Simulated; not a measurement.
All-electron atom: the chlorine ion Cl14+ in [He] 2s1. Method: Dirac Kohn-Sham, exchange-only LDA, spin-unpolarised, spherical densities, point nucleus; computed with a radial shooting solver on a logarithmic mesh with Libxc functionals.

Normalised radial functions P(r) = r R(r) (large component), r in bohr:

| r | 1s1/2 | 2s1/2 |
|---|---|---|
| 0.007726 | 0.9420 | 0.3128 |
| 0.009437 | 1.1160 | 0.3702 |
| 0.01143 | 1.3052 | 0.4322 |
| 0.01385 | 1.5157 | 0.5007 |
| 0.01679 | 1.7450 | 0.5743 |
| 0.02034 | 1.9881 | 0.6508 |
| 0.02465 | 2.2366 | 0.7261 |
| 0.02986 | 2.4781 | 0.7944 |
| 0.03618 | 2.6956 | 0.8472 |
| 0.04384 | 2.8677 | 0.8735 |
| 0.05312 | 2.9701 | 0.8595 |
| 0.06489 | 2.9761 | 0.7852 |
| 0.07862 | 2.8650 | 0.6404 |
| 0.09526 | 2.6302 | 0.4114 |
| 0.1154 | 2.2804 | 0.0948 |
| 0.1399 | 1.8452 | -0.2983 |
| 0.1695 | 1.3735 | -0.7362 |
| 0.2053 | 0.9246 | -1.1648 |
| 0.2488 | 0.5513 | -1.5126 |
| 0.3015 | 0.2838 | -1.7054 |
| 0.3653 | 0.1223 | -1.6926 |
| 0.4426 | 0.0425 | -1.4734 |
| 0.5406 | 0.0107 | -1.0934 |
| 0.655 | 0.0021 | -0.6930 |
| 0.7936 | 0.0003 | -0.3615 |
| 0.9616 | 0.0000 | -0.1497 |
| 1.165 | 0.0000 | -0.0471 |

1s1/2: eigenvalue -3452.9 eV, 0 radial nodes, <r> = 0.0903 bohr, 90 % of the charge inside 0.161 bohr. 2s1/2: eigenvalue -775.61 eV, 1 radial node at r = 0.121 bohr, <r> = 0.380 bohr, 90 % of the charge inside 0.580 bohr.

Time and hardware: the run behind this took 0.02 s of wall time on one thread of Arm Neoverse V2. The host was shared with other jobs, which can slow a run.
